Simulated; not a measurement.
Reactions of `C[O][Ge]([O]C)([O]C)[Se]C`.

Isolated molecules relaxed with PBE0-D4/def2-TZVP; ΔE leaves out vibrations. CBS: MP2 limit from def2 TZ/QZ plus the TZ coupled-cluster correction, frozen cores. For As, Ge, Se outer-core shells are correlated without core-valence functions, which leaves a few kJ/mol of doubt a bond. Scalar relativity is left out up to krypton. One conformer a species, not always the lowest.

Q: Order these by ΔE at CCSD(T)/CBS, lowest first. (Best estimate.)
A. `C[O][Ge]([O]C)([O]C)[Se]C` + `CCO` → `CC[Se]C` + `C[O][Ge]([OH])([O]C)[O]C`
B. `C[O][Ge]([O]C)([O]C)[Se]C` + `CB(O)F` → `C[Se]B(C)F` + `C[O][Ge]([OH])([O]C)[O]C`
C. `C[O][Ge]([O]C)([O]C)[Se]C` + `O[AsH2]` → `C[Se][AsH2]` + `C[O][Ge]([OH])([O]C)[O]C`

A: C (-10.1 kcal/mol), A (-4.6 kcal/mol), B (+25.1 kcal/mol).

Largest T1 diagnostic: 0.012, for `CB(O)F`.

Wall-clock times of runs on species here: PBE0-D4/def2-TZVP vibrational analysis (6 runs), 28 s to 5.4 min each. They ran on 2 to 4 threads of Arm Neoverse V1 or Intel Xeon Platinum 8488C (where recorded). Some shared hosts; development build.
